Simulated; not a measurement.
A run for the program: U-CCSD(T)/cc-pV(T+d)Z on BClH2 (SMILES BCl), a point of a bond scan (R = 2.352 Å). Files ending in .json are basis or fitting sets from the Basis Set Exchange.

Input:
```yaml
crystal:
  periodic: [false, false, false]
  atoms:
    - {symbol: B, position_ang: [-0.01674942, -0.39900588, -1.11834023]}
    - {symbol: H, position_ang: [-1.06560248, -0.49000130, -1.66306445]}
    - {symbol: H, position_ang: [1.01635248, -0.68323555, -1.62530308]}
    - {symbol: Cl, position_ang: [0.01642383, 0.39124967, 1.09660100]}
basis:
  gaussian:
    orbitals: cc-pV_T+d_Z.json
correlation: {method: ccsd_t, electrons: outside_noble_gas}
scf: {omitted_lower_state_checks: [cluster_reference]}
magnetization: {spin_polarized: true, initial_magnetization: 0}
```

### Question
Give the final energy of this run.

### Answer
-485.6649 hartree (reference determinant -485.3283, T1 diagnostic 0.017).

### Question
How many basis functions does it have, and what does it roughly cost on one machine?

### Answer
97 functions; about 10 core-seconds (a rough figure).
